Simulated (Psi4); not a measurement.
C$_{3}$H$_{6}$O, charge +1, doublet, geometry from GFN2-xTB (a state made from the parent by changing its charge; the spin is typed, not shown lowest). Base run: PBE0/STO-3G run with Psi4.

Here is a job for Psi4.
```
memory 2 GB

molecule mol {
1 2
C    -1.185976   -0.144413   -0.713737
C    -0.012713   -0.003753    0.242234
C     1.255795    0.165764   -0.577458
O    -0.075849   -0.023178    1.413201
H    -1.302585   -1.216449   -0.902094
H    -1.036215    0.370900   -1.659441
H    -2.069112    0.238182   -0.193805
H     2.088288   -0.171099    0.047009
H     1.229215   -0.377623   -1.519424
H     1.354563    1.235928   -0.784094
}

set {
  basis sto-3g
  reference uks
}

energy('pbe0')
print_variables()
```

The base run was repeated with changes; each row names its change, and settings that it needs were set with it.

```tsv
change	ΔE vs base (mEh)	SCF cycles	grid points	basis functions
base	0.000	10	212902	26
scf_type = cd	1.191	10	212902	26
dft_nuclear_scheme = stratmann	0.004	10	196726	26
dft_radial_points = 150	0.000	10	422322	26
dft_spherical_points = 434	0.000	10	305783	26
dft_radial_scheme = becke	0.000	10	187259	26
scf_type = pk	1.106	10	212902	26
dft_nuclear_scheme = becke	-0.016	10	211549	26
e_convergence = 1e-4	0.000	10	212902	26
level_shift = 0.3	0.000	10	212902	26
dft_radial_points = 35	0.142	10	101289	26
diis_max_vecs = 3	0.000	14	212902	26
dft_radial_scheme = multiexp	0.000	10	224662	26
```

Open shells are given as the SCF converged; they aren't shown to be the lowest states, and a large step between rows can be another state.
